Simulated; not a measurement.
Ionisation ladder of lawrencium, from Lr46+ to Lr50+. Each ion is in the ground configuration listed by NIST, and IE = E(next ion) - E(this ion). All-electron calculation, Dirac Kohn-Sham, PBE, spin-unpolarised, spherical densities, finite nucleus; open shells fill j = l - 1/2 first; Fermi nuclear charge, rms radius 5.95 fm (estimated from 0.836 A^(1/3) + 0.57 fm). Program: a radial shooting solver on a logarithmic mesh with Libxc functionals.

species   configuration  E (hartree)  IE, Delta-SCF (eV)  -e(HOMO) (eV)   HOMO  <r> HOMO (bohr)  IE, NIST (eV)    kind  error (eV)
Lr46+    [Kr] 4d10 4f11  -36467.2489              2408.3         2367.5  4f7/2            0.272           2290  theory      +118.3
Lr47+    [Kr] 4d10 4f10  -36378.7454              2490.7         2449.3  4f7/2            0.269           2380  theory      +110.7
Lr48+     [Kr] 4d10 4f9  -36287.2149              2574.1         2532.2  4f7/2            0.267           2470  theory      +104.1
Lr49+     [Kr] 4d10 4f8  -36192.6201              2658.4         2616.1  4f7/2            0.265           2570  theory       +88.4
Lr50+     [Kr] 4d10 4f7  -36094.9239              2743.8         2701.0  4f7/2            0.263           2670  theory       +73.8

Reference values: NIST Atomic Spectra Database (exp. = measured, semi-emp. = semi-empirical, theory = theoretical value adopted there). The ionisation energy per charge of the ion left behind rises most, in proportion, at Lr47+ ([Kr] 4d10 4f10), from 51.241 to 51.889 eV. Spin polarisation and multiplet splitting are left out, so open shells lie too high by an amount that depends on their filling.

Beside tabulated values, note that spin-unpolarised runs miss the spin-polarisation part of the exchange energy of open shells.

Cost: 6 timed runs behind this took 0.1 to 3.4 s of wall time each (median 0.11 s), on one thread (processor not recorded).
